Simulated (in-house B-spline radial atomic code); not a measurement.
# Binding energies in Pa⁸⁺

NIST's tabulated ground configuration is [Xe] 4f14 5d10 6s2 6p3; each binding energy is the energy of the ion with one electron taken from that subshell, relaxed, less that of the parent. Computed with a B-spline radial code for spherical atoms: Dirac-Hartree-Fock, average of configuration, Fermi nucleus of rms radius 5.69952 fm. Energies include first-order Breit, QED and recoil terms.

| subshell | X-ray name | binding energy (eV) | -ε (eV) | relaxation (eV) |
| --- | --- | --- | --- | --- |
| 1s | K | 112709 | 113516.3 | 99.5 |
| 3s | M1 | 5487.6 | 5539.2 | 31.0 |
| 3d3/2 | M4 | 3725.7 | 3766.2 | 33.0 |
| 3d5/2 | M5 | 3558.6 | 3595.6 | 31.9 |
| 4s | N1 | 1506.3 | 1523.6 | 12.3 |
| 4d3/2 | N4 | 866 | 878.1 | 11.0 |
| 4d5/2 | N5 | 825.9 | 837.0 | 10.5 |
| 4f5/2 | N6 | 481.8 | 492.8 | 11.3 |
| 4f7/2 | N7 | 471.9 | 482.4 | 11.0 |
| 5s | O1 | 424.7 | 429.1 | 3.3 |
| 5d3/2 | O4 | 209.4 | 211.6 | 2.1 |
| 5d5/2 | O5 | 201.7 | 203.7 | 2.0 |
| 6s | P1 | 144.4 | 145.1 | 0.4 |
| 6p | - | 115.9 | 116.3 | 0.3 |

Relaxation = -ε minus the binding energy without Breit, QED and recoil terms.

Emission lines follow as differences of binding energies, with λ = 12398.42 eV·Å / E:

```csv
line,holes,energy (eV),wavelength (Å)
M5-N7,3d5/2 → 4f7/2,3086.7,4.0167
M4-N6,3d3/2 → 4f5/2,3243.9,3.8221
```

(1) What does it cost to remove two 3d3/2 electrons?

(2) What does it cost to remove both a 4s and a 5d5/2 electron?

## Answers

(1) 7560.6 eV, which is 109.2 eV more than the two single binding energies together.

(2) 1735 eV, which is 26.89 eV more than the two single binding energies together.

Run times: 37 timed runs behind this needed 1.6 to 2.6 s of wall time each (median 2.1 s), on one thread (processor not recorded).
